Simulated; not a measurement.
A structure relaxed at PBE-D4/def2-SVP, charge 0, singlet:

Cartesian coordinates in Å:
```
C -3.195 1.780 -0.565
C -4.305 2.711 -0.125
C -3.366 0.984 -1.706
C -2.398 0.087 -2.259
C -2.781 -0.568 -3.574
C 0.258 -0.688 3.624
C 0.623 -0.293 5.039
C -0.021 -2.029 3.325
C -0.410 -2.545 2.049
C -0.778 -4.018 2.015
C 2.735 2.327 -0.879
C 3.324 3.717 -1.002
C 3.376 1.243 -1.494
C 2.959 -0.125 -1.437
C 3.895 -1.130 -2.084
La -0.042 0.668 0.425
N -1.221 -0.169 -1.711
N -0.486 -1.819 0.944
N 1.849 -0.541 -0.847
O -2.129 1.793 0.163
O 0.221 0.274 2.763
O 1.651 2.236 -0.184
H -5.199 2.658 -0.774
H -4.598 2.469 0.918
H -3.928 3.755 -0.111
H -4.317 1.079 -2.248
H -3.797 -1.009 -3.520
H -2.065 -1.365 -3.859
H -2.802 0.186 -4.388
H -0.683 -0.816 -2.305
H 0.655 -1.152 5.735
H 1.611 0.212 5.037
H -0.110 0.452 5.414
H 0.030 -2.750 4.154
H 0.000 -4.634 2.510
H -0.912 -4.383 0.978
H -1.724 -4.191 2.570
H -0.821 -2.396 0.159
H 4.244 3.746 -1.616
H 2.569 4.399 -1.444
H 3.551 4.112 0.011
H 4.304 1.453 -2.045
H 4.197 -0.799 -3.099
H 3.430 -2.132 -2.163
H 4.827 -1.225 -1.488
H 1.776 -1.567 -0.905
```

Problem. Give its formula, name or SMILES and point group.

Solution. fac-La(acnac)3 (C15H24LaN3O3). Point group C3 (tolerance 0.1 Å).

Problem. Summarise the bond lengths by kind (pairs closer than 1.2 times the sum of covalent radii, bridged metal pairs left out).

Solution. 12 × C–C 1.40 to 1.52 Å; 3 × La–O 2.39 Å; 3 × C–N 1.32 Å; 3 × C–O 1.29 Å; 3 × La–N 2.58 Å; 21 × C–H 1.10 to 1.11 Å; 3 × H–N 1.03 Å. The metal has 6 neighbours: N 2.58 Å, N 2.58 Å, N 2.58 Å, O 2.39 Å, O 2.39 Å, O 2.39 Å.

In the def2 sets La takes a core potential; there is no spin–orbit coupling. Single mean-field runs in def2-SVP are fitted with def2-universal-jkfit.

Cost: the PBE-D4/def2-SVP relaxation behind this (46 atoms in its input) needed 2.4 min (wall time) on one NVIDIA H100 GPU, with 2 threads of AMD EPYC 7R13. Launch command: `dft run in.yaml --threads 2 --pin off --events-out ev --progress --plain --max-ram 32768MiB --backend cuda --devices 0, --max-vram 18GiB`. The host and GPU were shared, and the program was a development build.
